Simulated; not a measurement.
Reactions of `N[SiH2]C(F)[TeH]`.

Gas-phase electronic energies from the program, PBE0-D4/def2-TZVP geometries. CBS: MP2 limit from def2 TZ/QZ plus the TZ coupled-cluster correction, frozen cores. This one scheme is used for every species. Elements past krypton have def2 core potentials. For Te outer-core shells are correlated without core-valence functions, which leaves a few kJ/mol of doubt a bond. Each species was taken in one conformer, which may not be the lowest.

```csv
reaction,CCSD(T)/CBS(def2) (kJ/mol)
`N[SiH2]C(F)[TeH]` + `C=N` → `C=N[SiH2]N` + `FC[TeH]`,?
`N[SiH2]C(F)[TeH]` + `CC(O)F` → `OC(F)[TeH]` + `CC(F)[SiH2]N`,?
`N[SiH2]C(F)[TeH]` + `BCl` → `ClB[TeH]` + `N[SiH2]CF`,-84
`N[SiH2]C(F)[TeH]` + SiH₄ → `FC([SiH3])[TeH]` + `N[SiH3]`,18
`N[SiH2]C(F)[TeH]` + `NBF` → `NB(F)[TeH]` + `N[SiH2]CF`,-54
`N[SiH2]C(F)[TeH]` + H₂ → `N[SiH2]CF` + H₂Te,-36
`N[SiH2]C(F)[TeH]` + `C=NC(F)OC` → `C=NC(F)[SiH2]N` + `COC(F)[TeH]`,19
`N[SiH2]C(F)[TeH]` + `C[O][AlH][NH2]` → `FC([SiH3])[TeH]` + `C[O][Al]([NH2])[NH2]`,-23
`N[SiH2]C(F)[TeH]` + CH₄ → `CC(F)[SiH2]N` + H₂Te,?
`N[SiH2]C(F)[TeH]` + `[SiH3]N[SiH2]Cl` → `N[SiH2]N[SiH2]Cl` + `FC([SiH3])[TeH]`,-7
```

Task: Fill in the missing values. (Estimate.)

Result: The calculation gave: `N[SiH2]C(F)[TeH]` + `C=N` → `C=N[SiH2]N` + `FC[TeH]`: -44.8 kJ/mol; `N[SiH2]C(F)[TeH]` + `CC(O)F` → `OC(F)[TeH]` + `CC(F)[SiH2]N`: +38.7 kJ/mol; `N[SiH2]C(F)[TeH]` + CH₄ → `CC(F)[SiH2]N` + H₂Te: +18.3 kJ/mol.

Largest T1 diagnostic: 0.014, for `ClB[TeH]`.

Wall times of runs on species here (2 to 13 atoms): PBE0-D4/def2-TZVP relaxation (25 runs), 0.15 s to 3 min each on 2 to 4 threads, plus one NVIDIA H100 GPU for 2 of the runs; PBE0-D4/def2-TZVP vibrational analysis (19 runs), 0.15 s to 3.9 min each on 2 to 4 threads. They ran on various AMD EPYC, Arm Neoverse and Intel Xeon processors (where recorded). Some hosts and some GPUs were shared, so the times are rough. The program was a development build.
